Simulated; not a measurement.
Values are calculated unless marked as measured or tabulated.
Mg+, 11 electrons, occupied as [Ne] 4s1 (not the ground configuration).

Level of theory: scalar-relativistic Kohn-Sham, exchange-only PBE, spin-polarised, spherical densities, finite nucleus; open shells are filled with parallel spins first; Fermi nuclear charge, rms radius 3.057 fm (a radial shooting solver on a logarithmic mesh with Libxc functionals).

Energy parts (eV):
part                  energy
total              -5423.526
kinetic             5439.628
electron-nucleus  -12882.949
Hartree             2446.058
exchange            -426.264

Orbitals (lengths in bohr, moments of r in powers of bohr):
orbital  occ.  eigenvalue (eV)    <r^2>
1s up       1        -1274.148  0.02299
1s down     1        -1274.127  0.02299
2s up       1         -93.1884   0.5844
2s down     1         -93.1399   0.5838
2p up       3         -60.0663   0.6053
2p down     3         -60.0139   0.6039
4s up       1          -5.3231    42.84

The highest occupied level is 4s up at -5.323 eV. The density falls to 0.001 e/bohr^3 at r = 2.42 bohr. The electron density at the nucleus is 1161 e/bohr^3 (large components only). The spin density at the nucleus is 0.6579 e/bohr^3 (1s 0.0124, 2s -0.0161, 4s 0.6615). Summed over all electrons, <r^2> = 47.68 bohr^2, which gives a Langevin (diamagnetic) susceptibility term of -37.8 x 10^-6 cm^3/mol.

Empty levels of this run are not shown, since the potential may be unsettled where no density lies.

Run time: the calculation behind this took 0.19 s (wall time) on one thread (processor not recorded).
